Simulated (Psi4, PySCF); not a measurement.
C₄H₁₄AlNSi (SMILES C[SiH2][N](C)[Al]([CH3])[CH3]), singlet, at a GFN2-xTB geometry (such geometries of metal compounds can be far from the true shape), atoms displaced at random by about 0.03 Å a coordinate. Base run: TPSS/STO-3G, gradient (PySCF).

The PySCF input:
```python
from pyscf import gto, scf, dft

mol = gto.M(
    atom='''
Si    1.34293372    1.03848974    0.77614234
C     2.99427898    0.93351828   -0.22148471
N     0.33114136   -0.33717609    0.32993656
C     0.91434100   -1.64487980    0.59977466
Al   -1.35053692   -0.29453019   -0.37053974
C    -2.15310051   -1.94826080   -1.04152356
C    -2.29510452    1.50605860   -0.46539407
H     1.58912838    0.97141179    2.14934881
H     0.58550025    2.29016964    0.45131937
H     2.83655357    0.92008567   -1.26579915
H     3.65292269    0.07893510    0.12635863
H     3.56072579    1.86183514    0.02970549
H     1.76877293   -1.78354288    0.00416815
H     0.23329722   -2.40850846    0.26383614
H     1.18166441   -1.80354076    1.60008428
H    -2.47679142   -2.66698072   -0.32548511
H    -1.54137434   -2.52232528   -1.76507192
H    -3.07124483   -1.71464542   -1.63328442
H    -1.90712551    2.14578014   -1.14690526
H    -2.31638172    1.96055999    0.62077876
H    -3.36232423    1.31797707   -0.73206696
''',
    basis='sto-3g',
    verbose=4,
)

mf = dft.RKS(mol)
mf.xc = 'tpss'
mf.kernel()
g = mf.nuc_grad_method()
grad = g.kernel()
```

Programs used: Psi4, PySCF; a row that names a program was run with it.

The coordinate followed is x of atom 17.

Each row names what was changed in the base input (with any setting that the change needs).

```
change                                                  dE/dx (Eh/bohr)  net force (Eh/bohr)
------------------------------------------------------  ---------------  -------------------
base                                                          -0.006457             0.000062
grids.level = 5; grid_response = off                          -0.006457             0.000011
finite difference step (bohr) = 1e-5; conv_tol = 1e-11        -0.006449                    -
grid_response = on                                            -0.006450             0.000000
conv_tol = 1e-6                                               -0.006457             0.000062
finite difference step (bohr) = 0.05; conv_tol = 1e-11        -0.006466                    -
conv_tol = 1e-4                                               -0.006438             0.000062
code = psi4                                                   -0.006466             0.000277
density fitting = on                                          -0.006461             0.000062
finite difference step (bohr) = 0.2; conv_tol = 1e-11         -0.006702                    -
grids.level = 0; grid_response = off                          -0.006496             0.005857
grids.level = 0; grid_response = on                           -0.007117             0.000000
```

The net force is zero for an exact gradient.
